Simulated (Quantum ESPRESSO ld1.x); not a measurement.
Problem. Species: Cm2+. Configuration: [Rn] 5f8 (the NIST ground configuration). Method: scalar-relativistic Kohn-Sham, LDA (Slater exchange, Perdew-Wang correlation), spin-polarised, spherical densities, point nucleus; open shells are filled with parallel spins first; computed with ld1.x of Quantum ESPRESSO 7.5. Some entries of the table are withheld. Estimate them.

orbital  occ.  eigenvalue (eV)  <r^2> (bohr^2)
1s down     1          -128900       0.0002311
1s up       1          -128900       0.0002311
2s up       1         -24512.0        0.003434
2s down     1         -24512.0        0.003434
2p up       3         -20028.8        0.003150
2p down     3         -20028.7        0.003150
3s up       1         -6282.12         0.02202
3s down     1         -6281.47         0.02202
3p up       3         -5051.58         0.02406
3p down     3         -5050.90         0.02406
3d up       5         -4058.59         0.02010
3d down     5         -4058.04         0.02010
4s up       1         -1648.71          0.1007
4s down     1         -1648.23          0.1007
4p up       3         -1247.79          0.1191
4p down     3         -1247.34          0.1191
4d up       5         -870.540          0.1293
4d down     5         -870.045          0.1292
4f up       7         -479.238          0.1251
4f down     7         -478.547          0.1250
5s up       1         -383.882          0.4202
5s down     1         -381.737          0.4186
5p up       3         -257.210          0.5397
5p down     3         -254.521          0.5374
5d up       5         -131.278          0.7407
5d down     5         -128.124          0.7378
6s up       1         -68.0475             (1)
6s down     1         -65.0634             (2)
6p up       3         -38.3049             (3)
6p down     3         -36.0827             (4)
5f up       7         -18.2427             (5)
5f down     1         -15.2117             (6)

Solution. 
(1) 6s up <r^2> (bohr^2): 2.038
(2) 6s down <r^2> (bohr^2): 2.074
(3) 6p up <r^2> (bohr^2): 3.214
(4) 6p down <r^2> (bohr^2): 3.332
(5) 5f up <r^2> (bohr^2): 1.943
(6) 5f down <r^2> (bohr^2): 2.141

Timing: the run behind this needed 1.1 s (wall time) on one thread (processor not recorded).
